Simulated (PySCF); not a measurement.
## Telling isomers of C3H3F3O2 apart by NMR

Non-relativistic Hamiltonian, fast rotation and ring inversion assumed for equivalent nuclei, single conformer, no solvent. NMR shieldings at PBE0/pcSseg-1/GIAO; GFN2-xTB structure; PySCF 2.14.0 with density-fitted response routines.

Scale: TMS for 1H (σ = 31.72 ppm), 13C (σ = 186.93 ppm) (reference shieldings calculated alike). Splittings of carbon signals by F and P are missing where no couplings were computed. Where no couplings were computed, multiplicities follow the n + 1 count of equivalent neighbours, and m marks all less simple cases (inequivalent or close neighbours, rings, F or P nearby). Acid and N–H amide carbonyl carbons lie up to 10 ppm further downfield in solution (hydrogen bonding). Shifts are as computed. Against solution values, carbons near 30 ppm lie about +3 ppm off and those near 130 ppm about +5 ppm. Of 1211 compounds with measured shifts, 218 miss one by over three times the rms of a fit or turn the order of signals round; such compounds aren't used in these exercises. OH and NH positions are gas-phase values without hydrogen bonding to other molecules.

(1) Tabulate the signals of `O=C(O)CC(F)(F)F`, `COC(=O)C(F)(F)F` and their relative energies.

(2) What is the quickest way to tell O=C(O)CC(F)(F)F from COC(=O)C(F)(F)F?

Results:

(1) 
```json
{"SMILES": "O=C(O)CC(F)(F)F", "carbon types": "2×C 1×CH2", "δC": "168.0, 133.3, 45.2", "δH": "6.39 (br s, 1H), 3.14 (m, 2H)", "E rel. (kcal/mol)": "0.0"}
{"SMILES": "COC(=O)C(F)(F)F", "carbon types": "2×C 1×CH3", "δC": "165.0, 124.6, 55.6", "δH": "4.09 (s, 3H)", "E rel. (kcal/mol)": "18.0"}
```

Energies are electronic energies at PBE0/pcSseg-1 on these geometries, without zero-point or thermal terms, each for the one conformer computed, which needn't be the lowest.

(2) Both give the same number of carbon signals, but DEPT or the intensities differ. The first has an sp3 CH2 α to a carbonyl at 45.2 ppm, the second a methyl carbon bonded to O (CH3) at 55.6 ppm. Their most deshielded carbons lie at 168.0 and 165.0 ppm. In the proton spectra the most deshielded non-exchanging signals are 3.14 (m, 2H) and 4.09 (s, 3H).

Run times: of two timed runs behind this (PBE0/pcSseg-1 NMR shielding; inputs of 11 atoms), the shorter needed 12 s of wall time and the longer 24 s, on one thread (processor not recorded).
